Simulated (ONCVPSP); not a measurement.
# How hard is this selenium (Se) ONCV potential?

- Element: Se (Z = 34)
- Generator: ONCVPSP 4.0.1
- Type: optimised norm-conserving Vanderbilt (ONCV)
- Functional: PBE
- Relativity: scalar-relativistic
- Frozen core: [Ar] 3d10
- Valence charge: 6
- Reference configuration: 4s2 4p4
- Partial waves: 4s: rc 1.55 bohr, ncon 4, nbas 9, qcut 5 1/bohr, 2 projectors, debl 2.6 Ha; 4p: rc 2.05 bohr, ncon 4, nbas 7, qcut 3.7 1/bohr, 1 projector; d scattering state at 0.39 Ha: rc 1.85 bohr, ncon 3, nbas 7, qcut 4.5 1/bohr, 2 projectors, debl 1.6 Ha
- Local potential: polynomial inside 1.45 bohr (lpopt 2, dvloc0 0 Ha)
- Core correction: Teter function fitted to the true core (icmod 2), fcfact 0.5

Q: For each optimised wave give the share of its norm inside rc, the residual kinetic energy above qcut (Ha) and the cutoffs (Ha) for errors of 10, 1, 0.1 and 0.01 mHa per electron.

A:

```tsv
wave	norm inside rc	residual KE	10 mHa	1 mHa	0.1 mHa	0.01 mHa
4s	0.396	3.6e-04	8.1	11.2	23.0	87.8
s projector 2	0.089	7.8e-04	9.0	12.2	33.3	117.6
4p	0.464	7.1e-04	2.8	4.5	28.2	34.9
d projector 1	0.179	3.3e-04	4.1	7.9	33.1	73.9
d projector 2	0.279	1.7e-02	13.3	68.2	104.4	not reached
```

The occupied waves need 11 Ha and 28 Ha for 1 and 0.1 mHa. The cutoffs count occupied waves only; projector 2 of the d channel, the hardest unoccupied one, needs 68 Ha at the loose tolerance.

The ONCVPSP run behind this took 6.6 s of wall time on one thread (processor not recorded).
